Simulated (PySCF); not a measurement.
**Electronic absorption of Ni(AsH3)3(CO)**

Species: Ni(AsH3)3(CO), CH₉As₃NiO (singlet state).
SMILES: `[O+]#[C-]->[Ni](<-[AsH3])(<-[AsH3])<-[AsH3]`

Method: TDDFT B3LYP/def2-SVPD, vertical, gas phase, core orbitals frozen in the response (PySCF 2.14.0, density-fitted response routines). Geometry: PBE0-D3(BJ)/def2-SVP; no solvent, vibrations or thermal averaging. Relativistic effects, spin–orbit coupling among them, are left out although an element past zinc is present.

Task: Predict the UV-vis stick spectrum at this level.

Result: 

```tsv
state	λ (nm)	E (eV)	f	|μ| (D)	main configurations (H = HOMO, L = LUMO)
S1	328.0	3.78	0.0004	0.16	H-1→L/L+1 (≥38%), H-2→L/L+1 (≥26%)
S2	321.4	3.86	0.014	0.97	H→L/L+1 (≥82%)
S3	321.0	3.86	0.017	1.07	H→L/L+1 (≥83%)
S4	305.5	4.06	0.031	1.43	H-2→L/L+1 (≥40%), H-1→L/L+1 (≥28%)
S5	305.4	4.06	0.032	1.44	H-2→L/L+1 (≥42%), H-1→L/L+1 (≥28%)
S6	295.6	4.19	0.033	1.44	H-1→L/L+1 (≥32%), H-2→L/L+1 (≥20%)
S7	284.9	4.35	0.0001	0.09	H→L+3 (74%), H-2→L+2 (8%)
S8	283.5	4.37	0.0057	0.59	H→L+2 (47%), H→L+4 (26%), H-1→L+2 (9%)
S9	282.6	4.39	0.0015	0.30	H→L+2 (46%), H→L+4 (26%), H-1→L+4 (11%)
S10	279.3	4.44	0.021	1.12	H-1→L+2 (69%), H→L+4 (19%)
S11	279.0	4.44	0.028	1.28	H-2→L+2 (78%)
S12	276.9	4.48	0.0002	0.11	H-1→L+3 (41%), H-2→L+4 (37%)
S13	270.6	4.58	0.044	1.60	H-3→L/L+1 (≥36%), H-1→L+3 (28%)
S14	270.4	4.58	0.083	2.19	H-2→L+3 (32%), H-1→L+4 (23%), H→L+4 (14%)
```

Triplets (Tamm–Dancoff): T1 3.33 eV, H-1→L/L+1 (≥36%), H-2→L/L+1 (≥26%); T2 3.46 eV, H→L/L+1 (≥73%), H→L+3 (13%); T3 3.48 eV, H→L/L+1 (≥61%), H-1→L/L+1 (≥13%).

The lowest singlet comes at 328 nm (365 kJ/mol) in the ultraviolet; it is dark (f under 0.0005); its leading configuration is HOMO-1→LUMO/LUMO+1 (≥38%). The most intense listed level is S13/S14 at 4.58 eV (271 nm, f = 0.128 summed), 0.80 eV above S1. It is the last of those listed, so stronger ones may follow. S2/S3, S4/S5, S10/S11 and S13/S14 lie within about 0.01 eV of each other in each set. Löwdin shares by element: HOMO nickel 67%, arsenic 12% or more, carbon 6%; LUMO (one of a set within 0.03 eV) nickel 18%, carbon 15%, oxygen 12%, arsenic 9% or more (atoms not listed hold the other 45%). The listed states span 0.80 eV, and the widest gap between neighbours is 0.20 eV (S3 to S4). Weighted by f, the mean energy of these states is 4.34 eV. Orbital energies (eV): HOMO-3 -6.82, HOMO-2 -5.85, HOMO-1 -5.84, HOMO -5.76, LUMO -0.64, LUMO+1 -0.64, LUMO+2 -0.53. Orbitals of the list HOMO-3 to LUMO+2 that lie within 0.01 eV of each other are written together with a slash and their weights summed (≥ marks a lower bound); for degenerate orbitals outside that list single weights are arbitrary. The window holds the lowest 15 singlets. The highest level found (4.60 eV, f 0.042 so far) is left out, since the window may have cut off a degenerate partner.

The TDDFT B3LYP/def2-SVPD run behind this (15 atoms in its input) took 2.5 min on one thread of Arm Neoverse V1, with a peak memory of 1.4 GiB. The host was shared with other jobs.
